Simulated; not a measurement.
## C2H4AlFO (SMILES C=C[O][AlH][F]): the energy to break a bond

C2H4AlFO: 9 atoms, total charge 0, spin state singlet. As SMILES, `C=C[O][AlH][F]`. The shape was relaxed beforehand at PBE0/def2-SVP. This is one conformer, not always the lowest.

```tsv
atom	x (Å)	y (Å)	z (Å)
C	-1.5598	-0.3520	1.1267
C	-0.7678	-0.3379	0.0536
O	0.4572	0.2084	0.0412
Al	1.8226	0.5213	-0.9108
F	3.0637	1.3173	-0.1553
H	-1.2379	0.0932	2.0709
H	-2.5458	-0.8142	1.0669
H	-1.0974	-0.7882	-0.8945
H	1.9538	0.1056	-2.4161
```

Wanted: the dissociation energy of the C2–C1 bond into singlet CH2AlFO and singlet CH2 (shapes relaxed at PBE0/def2-SVP, no zero-point term). 1 Eh = 2625.50 kJ/mol = 27.2114 eV. Totals in Eh; open shells run unrestricted unless said.

| level | program | C2H4AlFO | singlet CH2AlFO | singlet CH2 |
| --- | --- | --- | --- | --- |
| r2SCAN/def2-SVP | unnamed code | -495.777169 | -456.413706 | -39.061534 |
| B3LYP/def2-SVP | unnamed code | -495.957520 | -456.570950 | -39.100188 |
| PBE0-D4/def2-SVP | unnamed code | -495.549517 | -456.207521 | -39.039726 |

Problem. Work out the dissociation energy at each level.

Solution. 
1. r2SCAN/def2-SVP: (-456.413706) + (-39.061534) − (-495.777169) = 0.301929 Eh = 792.7 kJ/mol = 8.22 eV.
2. B3LYP/def2-SVP: (-456.570950) + (-39.100188) − (-495.957520) = 0.286382 Eh = 751.9 kJ/mol = 7.79 eV.
3. PBE0-D4/def2-SVP: (-456.207521) + (-39.039726) − (-495.549517) = 0.302270 Eh = 793.6 kJ/mol = 8.23 eV.

The levels span 752 to 794 kJ/mol; no measured value is set beside them. A fragment with an even electron count was run as a singlet and may have a lower triplet. A bond enthalpy at 298 K also holds the loss of zero-point energy and thermal terms.

Time and hardware: 9 timed runs behind this (inputs of 3 to 9 atoms) needed 0.12 to 2.1 s of wall time each (median 0.83 s), on one thread of AMD EPYC 9R45 (Zen 5). Launch command of the longest: `dft run in.yaml --threads 1 --pin off --max-ram 3480MiB --events-out events.jsonl --progress --plain --runs-dir runs`. The hosts were shared with other jobs. The program was a development build.
